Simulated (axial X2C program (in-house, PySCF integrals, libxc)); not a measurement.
# Potential curves of HAt, 2c

Computed with an in-house relativistic program for diatomic molecules. Two-component (2c) means X2C with spin–orbit coupling and atomic mean-field two-electron Coulomb and Gaunt terms. Basis: At dyall-cv3z [12s14p10d5f1g], H dyall-v3z [6s2p1d] (cores contracted in-house); Gaussian nuclei, density fitting, unrestricted open shells. Masses: At 209.987 u, H 1.008 u.

State: Ω = 0 (closed shell). Energies in eV from the fragments at the same level (At + H). Fits are polynomials in 1 − R0/R over 0.85 to 1.23 times the lowest point R0.

| R (Å) | CCSD(T) | HF | MP2 | CCSD |
| --- | --- | --- | --- | --- |
| 1.5051 |  | -0.7607 | -1.7543 |  |
| 1.5743 | -2.1436 | -1.0524 | -2.0507 | -2.0989 |
| 1.6262 | -2.2797 | -1.1756 | -2.1777 | -2.2336 |
| 1.6781 | -2.3529 | -1.2344 | -2.2406 | -2.3052 |
| 1.7300 | -2.3760 | -1.2415 | -2.2522 | -2.3266 |
| 1.7905 | -2.3536 | -1.1981 | -2.2149 | -2.3019 |
| 1.8511 | -2.2907 | -1.1114 | -2.1352 | -2.2365 |
| 1.9289 | -2.1676 | -0.9537 | -1.9877 | -2.1095 |
| 2.0241 |  | -0.7122 | -1.7610 |  |
| 2.1625 |  | -0.3081 | -1.3832 |  |

Correlated methods: 8 electrons correlated (number of frozen shells: At 5 s, 4 p, 3 d, 1 f; H none), 164 virtual spin orbitals or spinors in MP2, 82 natural virtuals in coupled cluster.

One determinant describes the state; a PBE0 search over occupations chose it and may have missed a lower one. The closed shell is kept restricted, so the energy runs too high when the bond is stretched far. Dissociation energies refer to the lowest single-determinant-based atoms at the same level and basis. Coupled cluster ran in a truncated set of natural virtual spinors; the MP2 energy of the rest was added. (T) has no such correction and the atoms are truncated less, which lowers De at CCSD(T) by a hundredth of an eV or more. With the outer-core shells frozen, correlated bond lengths of heavy atoms tend to come out a few hundredths of an ångström too long. Coupled cluster ran on the points near the minimum only. MP2 and coupled cluster on one determinant become unreliable at the stretched end.

Task: What are Re, ωe and De at the CCSD(T) level?

Result: At CCSD(T), 2c: Re = 1.732 Å, ωe ≈ 1980 cm⁻¹, De = 2.38 eV to At + H; Be follows as 5.6 cm⁻¹.

Task: What are Re, ωe and De at the HF level?

Result: At HF, 2c: Re = 1.712 Å, ωe ≈ 2120 cm⁻¹, De = 1.24 eV to At + H; Be follows as 5.74 cm⁻¹.

Task: What are Re, ωe and De at the MP2 level?

Result: At MP2, 2c: Re = 1.717 Å, ωe ≈ 2080 cm⁻¹, De = 2.25 eV to At + H; Be follows as 5.7 cm⁻¹.

Task: Fit the CCSD curve near its minimum: give the equilibrium distance, the harmonic wavenumber and the well depth.

Result: At CCSD, 2c: Re = 1.730 Å, ωe ≈ 2000 cm⁻¹, De = 2.33 eV to At + H; Be follows as 5.62 cm⁻¹.

Timing: 3 timed runs behind this (inputs of 2 atoms) needed 2.1 to 10 s of wall time each, on one thread of Arm Neoverse V1. The hosts were shared with other jobs, which can slow a run.
